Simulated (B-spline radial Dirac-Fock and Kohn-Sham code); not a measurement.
Total and shell-resolved photoionisation of Cm⁺

System: the Cm⁺ ion in the configuration 1s2 2s2 2p6 3s2 3p6 3d10 4s2 4p6 4d10 4f14 5s2 5p6 5d10 5f7 6s2 6p6 7s2.

Input of the calculation (task.json; shells as n, l, electrons):

```json
{"items": [{
  "Z": 96,
  "q": 1,
  "cfg": [[1, 0, 2], [2, 0, 2], [2, 1, 6], [3, 0, 2], [3, 1, 6], [3, 2, 10], [4, 0, 2], [4, 1, 6], [4, 2, 10], [4, 3, 14], [5, 0, 2], [5, 1, 6], [5, 2, 10], [5, 3, 7], [6, 0, 2], [6, 1, 6], [7, 0, 2]],
  "A": 247,
  "rrms": 5.8153,
  "do": ["binding", "quiet", "photo", "scan"],
  "hv": [40.81, 80, 234.0, 588.0, 1410.0, 1486.9, 4000, 5414.7, 10200.0, 15000, 23200.0, 23400.0, 30000, 36300.0, 40000, 161000.0]
}]}
```

Run with: `python xray_run.py task.json out`

Level of theory: the independent-particle Dirac-Slater model, thresholds from Dirac-Fock; a radial atomic solver.

Computed thresholds (eV): K 128247.0, L1 24549.4, L2 23669.6, L3 18987.2, M1 6362.9, M2 5964.3, M3 4864.3, M4 4244.5, M5 4029.5, N1 1709.1, N2 1526.4, N3 1230.9, N4 941.8, N5 888.3, N6 505.8, N7 491.8, O1 407.0, O2 331.8, O3 259.5, O4 146.8, O5 135.9, O6 19.18, O7 17.79, P1 72.60, P2 47.94, P3 35.44, Q1 11.91.

```
photon energy (eV)  total (b)  K (%)  L (%)  M (%)  N (%)  O (%)  P (%)  Q (%)
             40.81  1.462e+07      –      –      –      –   70.8   28.8    0.4
                80  1.515e+07      –      –      –      –   89.8   10.1    0.1
               234     680100      –      –      –      –   79.3   20.1    0.6
               588  3.246e+06      –      –      –   79.7   19.1    1.2    0.0
              1410  1.756e+06      –      –      –   87.7   11.7    0.6    0.0
            1486.9  1.580e+06      –      –      –   87.5   11.8    0.7    0.0
              4000     187700      –      –      –   83.8   15.1    1.1    0.0
            5414.7     337500      –      –   72.9   22.3    4.4    0.4    0.0
             10200      77150      –      –   74.9   20.2    4.4    0.5    0.0
             15000      28850      –      –   74.6   20.1    4.6    0.6    0.0
             23200      21480      –   56.5   32.4    8.7    2.1    0.3    0.0
             23400      20980      –   56.4   32.4    8.7    2.1    0.3    0.0
             30000      18280      –   73.9   19.4    5.2    1.3    0.2    0.0
             36300      11220      –   74.3   19.1    5.2    1.3    0.2    0.0
             40000       8725      –   74.4   18.9    5.1    1.3    0.2    0.0
            161000      895.5   76.0   18.0    4.4    1.2    0.3    0.1    0.0
```
